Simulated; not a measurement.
Cost and result up the ladder for (LiMe)3 ring (C₃H₉Li₃) (15 atoms). The state is a singlet with charge 0. Geometry: PBE-D4/def2-SVP.

```xyz
15

Li    0.162    0.133    1.514
C    -1.015   -1.557    1.444
Li   -0.808   -1.145   -0.574
C    -0.228   -0.232   -2.322
Li    0.654    1.013   -0.920
C     1.247    1.786    0.881
H    -1.430   -1.108    2.384
H    -1.919   -2.082    1.039
H    -0.369   -2.395    1.806
H    -0.085   -1.286   -2.677
H     0.510    0.317   -2.962
H    -1.214    0.072   -2.755
H     2.342    1.750    0.650
H     0.914    2.786    0.501
H     1.237    1.949    1.989
```

The program on 4 threads of Arm Neoverse V1 on a shared host. Times are rough, and most runs start from the orbitals of an earlier one. ωB97X-V/def2-TZVP serves as the yardstick here, not as an exact answer. Differences are given only for rows in sets of like size (and for xTB, whose basis is part of the method), since another set adds its own error. Binding counts from free atoms at the same level (Li doublet, C triplet, H doublet; other spins of the atoms weren't run), without zero-point energy or a counterpoise term.

B3LYP takes the VWN-RPA correlation.

| level | functions | wall time | binding energy per atom (eV) | difference from ωB97X-V/def2-TZVP (eV) |
| --- | --- | --- | --- | --- |
| HF/6-31G | 72 | 0.3 s | 2.40 | – |
| HF/def2-TZVP | 189 | 0.8 s | 2.46 | -0.85 |
| PBE-D4/def2-SVP | 114 | 1.1 s | 3.37 | – |
| B3LYP-D4/6-31G | 72 | 1.1 s | 3.30 | – |
| PBE0-D4/def2-SVP | 114 | 1.4 s | 3.33 | – |
| BHLYP-D4/def2-TZVP | 189 | 2 s | 3.26 | -0.06 |
| CAM-B3LYP-D4/def2-TZVP | 189 | 2.2 s | 3.34 | 0.03 |
| B3LYP-D4/def2-TZVP | 189 | 2.2 s | 3.33 | 0.01 |
| PBE-D4/def2-TZVPD | 243 | 2.7 s | 3.34 | 0.03 |
| PBE0-D4/def2-TZVP (with forces) | 189 | 2.9 s | 3.30 | -0.01 |
| PBE0-D4/def2-TZVPD | 243 | 3 s | 3.31 | -0.01 |
| r2SCAN0-D4/def2-TZVP | 189 | 3.4 s | 3.29 | -0.03 |
| r2SCAN-D4/def2-TZVPD | 243 | 4.7 s | 3.32 | 0.00 |
| ωB97X-V/def2-TZVP | 189 | 7 s | 3.31 | 0.00 |
